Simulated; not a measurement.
The bohrium ion Bh3+, 104 electrons, occupied as [Rn] 5f14 6d3.75 7s0.25 (fractional occupations, a model configuration). Method: scalar-relativistic Kohn-Sham, TASK exchange with Perdew-Wang LDA correlation, spin-polarised, spherical densities, finite nucleus; open shells are filled with parallel spins first (spin-orbit coupling, left out, can overturn this in heavy ions); meta-GGA in the generalised Kohn-Sham scheme; Fermi nuclear charge, rms radius 5.97 fm (estimated from 0.836 A^(1/3) + 0.57 fm); computed with a radial shooting solver on a logarithmic mesh with Libxc functionals.

Unscreened Slater integrals over Kohn-Sham orbitals (cm^-1). They are taken over the spin-up orbitals.

| integral | value |
|---|---|
| F0(7s,7s) | 83272 |
| F0(7s,6d) | 91631 |
| G2(7s,6d) | 33153 |
| F0(7s,5f) | 105510 |
| G3(7s,5f) | 6171.8 |
| F0(7s,6p) | 99106 |
| G1(7s,6p) | 13296 |
| F0(6d,6d) | 106750 |
| F2(6d,6d) | 57617 |
| F4(6d,6d) | 38792 |
| F0(6d,5f) | 132160 |
| F2(6d,5f) | 40357 |
| F4(6d,5f) | 20417 |
| G1(6d,5f) | 16031 |
| G3(6d,5f) | 13687 |
| G5(6d,5f) | 10819 |
| F0(6d,6p) | 121540 |
| F2(6d,6p) | 59972 |
| G1(6d,6p) | 67594 |
| G3(6d,6p) | 42540 |
| F0(5f,5f) | 238960 |
| F2(5f,5f) | 120440 |
| F4(5f,5f) | 79667 |
| F6(5f,5f) | 58938 |
| F0(5f,6p) | 173340 |
| F2(5f,6p) | 71010 |
| G2(5f,6p) | 37822 |
| G4(5f,6p) | 29298 |
| F0(6p,6p) | 148470 |
| F2(6p,6p) | 81090 |

Derived for the open shells (J is the average intra-shell exchange parameter used in DFT+U). 6d: Racah B = F2/49 - 5 F4/441 = 736.0 cm^-1, C = 35 F4/441 = 3079 cm^-1, C/B = 4.18, F4/F2 = 0.673, J = (F2 + F4)/14 = 6886 cm^-1.

The calculation behind this needed 0.45 s (wall time) on one thread (processor not recorded).
